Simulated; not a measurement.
Gas-phase electronic energies from the program, PBE0-D4/def2-TZVP geometries. CBS: MP2 limit from def2 TZ/QZ plus the TZ coupled-cluster correction, frozen cores. This one scheme is used for every species. Functionals use def2-TZVPP. B3LYP here is the variant with VWN-RPA as its local correlation; programs differ in this. One conformer a species, not always the lowest.

`C#COC[SiH3]` + `OB(S)S` → `[SiH3]OB(S)S` + `C#COC`  (ligand exchange at the Si–C bond)

```tsv
level	ΔE (kJ/mol)
ωB97M-V	-107.3
B3LYP	-111.6
```

(1) What does CCSD(T)/CBS give? (Best estimate.)

Largest T1 diagnostic among the species: 0.013.

## Answers

(1) Computed: -111.0 kJ/mol. The listed levels differ from it by 3.7, -0.6 kJ/mol.

In def2-TZVPP, CCSD(T) changes the Hartree–Fock value by +21.3 kJ/mol (the triples alone add +2.8 kJ/mol) and MP2 changes it by +18.0 kJ/mol. From PBE to PBE0 (25 % exact exchange), in def2-TZVPP and without D4, ΔE moves by −6.7 kJ/mol.

CCSD(T)/CBS has its own doubt, a few kJ/mol and more with outer-core shells, so smaller differences from it don't rank the levels.

Wall-clock times of runs on species here (7 to 11 atoms): PBE0-D4/def2-TZVPP single point (4 runs), 2.5 to 7.5 s each on 2 to 4 threads; PBE0-D4/def2-TZVP vibrational analysis, 2.4 min on 4 threads. They ran on AMD EPYC 7R13 or Arm Neoverse V2 (where recorded). Some hosts were shared, and the program was a development build.
